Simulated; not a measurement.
Values are calculated unless marked as measured or tabulated.
Ra2+, 86 electrons, occupied as [Rn]. Code: a radial shooting solver on a logarithmic mesh with Libxc functionals. Model: scalar-relativistic Kohn-Sham, BLYP, spin-polarised, spherical densities, finite nucleus; Fermi nuclear charge, rms radius 5.7211 fm.

Normalised radial functions P(r) = r R(r), r in bohr:

```
   r/bohr * 5d, o 6s, + 6p (the largest magnitude, 1.15, reaches the edge; | marks zero, & curves that meet)
  0.00187                             & o
 0.002176                             & o
 0.002534                             & o
 0.002926                             & o
 0.003406                             & o
 0.003934                             &  o
  0.00458                             &  o
 0.005289                             *+ o
 0.006158                             *+ o
 0.007111                             *+ o
 0.008279                             *+o
 0.009638                             *+o
  0.01113                             * &
  0.01296                             *o+
  0.01496                             |&+
  0.01742                             o*+
  0.02012                            o|* +
  0.02342                           o | *+
  0.02705                          o  | *+
  0.03149                         o   |  &
  0.03666                         o   |  +*
  0.04234                         o   |  + *
  0.04929                          o  | +   *
  0.05692                           o |+     *
  0.06627                             &        *
  0.07653                           + | o       *
  0.08909                          +  |   o     *
   0.1029                         +   |    o    *
   0.1198                        +    |     o *
   0.1394                         +   |    &
    0.161                           + |*o
   0.1875                         * o |+
   0.2165                    *   o    |   +
   0.2521                *    o       |     +
   0.2911              *      o       |      +
   0.3389                *       o    |    +
   0.3914                     *       o +
   0.4556                          + *|      o
   0.5304                      +      |        * o
   0.6126                   +         |           o    *
   0.7131                   +         |        o              *
   0.8236                      +      | o                        *
   0.9588                       o    +|                          *
    1.107               o             |     +                 *
    1.289         o                   |           +      *
    1.489       o                     |             *  +
    1.733        o                    |        *         +
    2.018            o                |    *             +
     2.33                 o           |  *            +
    2.713                     o       |*           +
    3.133                        o    *        +
    3.647                           o *     +
    4.212                            o*  +
    4.903                             &+
    5.663                             &+
    6.592                             &
```

5d: eigenvalue -81.348 eV, 2 radial nodes at r = 0.166, 0.461 bohr, <r> = 0.996 bohr, 90 % of the charge inside 1.46 bohr. 6s: eigenvalue -47.019 eV, 5 radial nodes at r = 0.0166, 0.0678, 0.174, 0.387, 0.857 bohr, <r> = 1.67 bohr, 90 % of the charge inside 2.38 bohr. 6p: eigenvalue -28.455 eV, 4 radial nodes at r = 0.0631, 0.180, 0.419, 0.978 bohr, <r> = 2.07 bohr, 90 % of the charge inside 2.99 bohr.

Time and hardware: the run behind this took 0.39 s (wall time) on one thread (processor not recorded).
